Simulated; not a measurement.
Bh IV, 104 electrons, occupied as [Xe] 4f14 5d10 5f14 6s1 6p6 6d5 (not the ground configuration). Calculated with a radial shooting solver on a logarithmic mesh with Libxc functionals: scalar-relativistic Kohn-Sham, OLYP, spin-polarised, spherical densities, point nucleus; open shells are filled with parallel spins first (spin-orbit coupling, left out, can overturn this in heavy ions).

Normalised radial functions P(r) = r R(r), r in bohr:

```
   r/bohr * 6p up, o 6p down, + 6d up (the largest magnitude, 1.06, reaches the edge; | marks zero, & curves that meet)
0.0005447                             &
0.0007442                             &
 0.001009                             &
 0.001367                             &
 0.001867                             &
 0.002531                             &
 0.003458                             +&
 0.004686                             +&
 0.006402                             + &
 0.008676                             +  &
  0.01176                             +   &
  0.01606                             |+   &
  0.02177                             |+   &
  0.02974                             | +  &
  0.04031                             | *&
  0.05463                           & |    +
  0.07463                      o*     |    +
   0.1011                      &      |  +
   0.1382                           + &
   0.1873                       +     |        &
   0.2538                       +     |       &
   0.3467                       &     | +
   0.4699              &              |         +
    0.642                          &  |      +
   0.8701                        +    |                 &
    1.189           +                 |                          &
    1.611       +                     |                   &
    2.183            +                |        &
    2.983                    +        | &
    4.042                          +  &
    5.522                             &
    7.484                             &
```

6p up: eigenvalue -76.449 eV, 4 radial nodes at r = 0.0484, 0.137, 0.308, 0.669 bohr, <r> = 1.31 bohr, 90 % of the charge inside 1.87 bohr. 6p down: eigenvalue -72.971 eV, 4 radial nodes at r = 0.0484, 0.137, 0.308, 0.668 bohr, <r> = 1.30 bohr, 90 % of the charge inside 1.85 bohr. 6d up: eigenvalue -33.743 eV, 3 radial nodes at r = 0.126, 0.324, 0.780 bohr, <r> = 1.82 bohr, 90 % of the charge inside 2.68 bohr.

Run time: the calculation behind this needed 0.36 s of wall time on one thread (processor not recorded).
